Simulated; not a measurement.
Calculated with an electronic-structure code (gas phase, PBE0-D4/def2-TZVP geometries, no zero-point term in ΔE). CCSD(T)/CBS adds triple-zeta CCSD(T) − MP2 to the extrapolated MP2 energy (def2 sets, frozen cores). DFT in def2-TZVPP. For Ge outer-core shells are correlated without core-valence functions, which leaves a few kJ/mol of doubt a bond. Scalar relativity is left out up to krypton. One conformer a species, not always the lowest.

Reaction (redistribution): `[SiH3][GeH2][SiH3]` + `[CH3][Zn][CH](F)S` → `F[SiH2][GeH2][SiH3]` + `[CH3][Zn][CH2]S`

Task: Is it downhill or uphill in electronic energy at CCSD(T)/CBS, and by how much? (Estimate.)

Result: the program gave: Downhill: ΔE = -211.1 kJ/mol.

Task: What do these levels give: r2SCAN-D4, ωB97X-V, r2SCAN, HF/def2-TZVPP, CCSD(T)/def2-TZVPP, CCSD/CBS(def2)? (Best estimate.)

Result: Computed: r2SCAN-D4 -198.4, ωB97X-V -198.2, r2SCAN -198.5, HF/def2-TZVPP -215.2, CCSD(T)/def2-TZVPP -206.8, CCSD/CBS(def2) -214.0 kJ/mol.

Largest T1 diagnostic among the species: 0.014.

From PBE to PBE0 (25 % exact exchange), in def2-TZVPP and without D4, ΔE moves by −10.5 kJ/mol.

Wall times of runs on species here (10 to 11 atoms): PBE0-D4/def2-TZVPP single point (4 runs), 2.4 to 4.4 s each; PBE0-D4/def2-TZVP vibrational analysis (2 runs), 2.2 to 2.4 min each. They ran on 4 threads of various AMD EPYC and Intel Xeon processors (where recorded). Some hosts were shared, and the program was a development build.
